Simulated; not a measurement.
Program: an electronic-structure code. Geometries: PBE0-D4/def2-TZVP. ΔE: electronic, gas phase. CCSD(T)/CBS adds triple-zeta CCSD(T) − MP2 to the extrapolated MP2 energy (def2 sets, frozen cores). This one scheme is used for every species. DFT in def2-TZVPP. B3LYP here is the variant with VWN-RPA as its local correlation; programs differ in this. One conformer a species, not always the lowest.

Reaction (formal exchange of groups at a B–S bond): `SB1N=CO1` + `CF` → `FCB1N=CO1` + H₂S

`SB1N=CO1`:

Cartesian coordinates in Å:
```
S -1.419 -1.420 -0.888
B -0.299 -0.315 -0.077
N 0.648 0.762 -0.484
C 0.800 0.764 0.783
O -0.033 -0.209 1.328
H -1.124 -0.942 -2.109
H 1.428 1.359 1.447
```

`CF`:

```xyz
5

C    -0.027    0.054   -0.005
F     0.582   -1.175    0.106
H    -1.100   -0.090   -0.151
H     0.395    0.586   -0.861
H     0.150    0.625    0.910
```

`FCB1N=CO1`:

```xyz
9

F    -0.421   -1.734    1.536
C     0.529   -0.869    1.034
B    -0.013    0.072   -0.076
N     0.604    1.152   -0.907
C    -0.593    1.159   -1.339
O    -1.314    0.180   -0.645
H     0.937   -0.266    1.857
H     1.373   -1.452    0.639
H    -1.102    1.757   -2.098
```

H₂S:

Cartesian coordinates in Å:
```
S -0.093 0.317 -0.524
H 0.986 -0.237 0.047
H -0.893 -0.080 0.477
```

| level | ΔE (kJ/mol) | difference from CCSD(T)/CBS |
| --- | --- | --- |
| PBE-D4 | 84.6 | 3.6 |
| r2SCAN-D4 | 84.6 | 3.6 |
| PBE0-D4 | 82.5 | 1.5 |
| B3LYP-D4 | 80.7 | -0.3 |
| ωB97X-V | 77.1 | -3.9 |
| ωB97M-V | 76.5 | -4.5 |
| B2PLYP | 82.1 | 1.1 |
| PBE | 83.8 | 2.8 |
| r2SCAN | 84.7 | 3.7 |
| PBE0 | 81.8 | 0.8 |
| B3LYP | 79.1 | -1.9 |
| HF/def2-TZVPP | 73.2 | -7.8 |
| MP2/def2-TZVPP | 87.6 | 6.6 |
| SCS-MP2/def2-TZVPP | 84.0 | 3.0 |
| CCSD/def2-TZVPP | 78.1 | -2.9 |
| CCSD(T)/def2-TZVPP | 81.3 | 0.3 |
| HF/def2-QZVPP | 72.6 | -8.4 |
| MP2/def2-QZVPP | 87.2 | 6.2 |
| SCS-MP2/def2-QZVPP | 83.6 | 2.6 |
| HF/CBS(def2) | 72.5 | -8.5 |
| MP2/CBS(def2) | 87.3 | 6.3 |
| CCSD/CBS(def2) | 77.8 | -3.2 |
| CCSD(T)/CBS | 81.0 | 0 |

Largest T1 diagnostic among the species: 0.016.

In def2-TZVPP, CCSD(T) changes the Hartree–Fock value by +8.0 kJ/mol (the triples alone add +3.2 kJ/mol) and MP2 changes it by +14.4 kJ/mol.

CCSD(T)/CBS has its own doubt, a few kJ/mol and more with outer-core shells, so smaller differences from it don't rank the levels.

Wall-clock times of runs on species here (3 to 9 atoms): PBE0-D4/def2-TZVPP single point (4 runs), 0.25 to 3.1 s each on 2 to 4 threads; B3LYP-D4/def2-TZVPP single point (4 runs), 0.25 to 4.2 s each on 2 to 4 threads; B97M-V/def2-TZVPP single point (3 runs), 0.55 to 9.5 s each on 2 threads; PBE0-D4/def2-TZVP vibrational analysis (3 runs), 2.9 s to 1.8 min each on 2 threads; PBE0-D4/def2-TZVP relaxation (4 runs), 0.6 to 35 s each on 2 to 4 threads; CCSD(T)/def2-TZVPP single point (4 runs), 0.3 s to 2 min each on 2 to 4 threads. The processor was Arm Neoverse V1 (where recorded). Some hosts were shared with other jobs. The program was a development build.
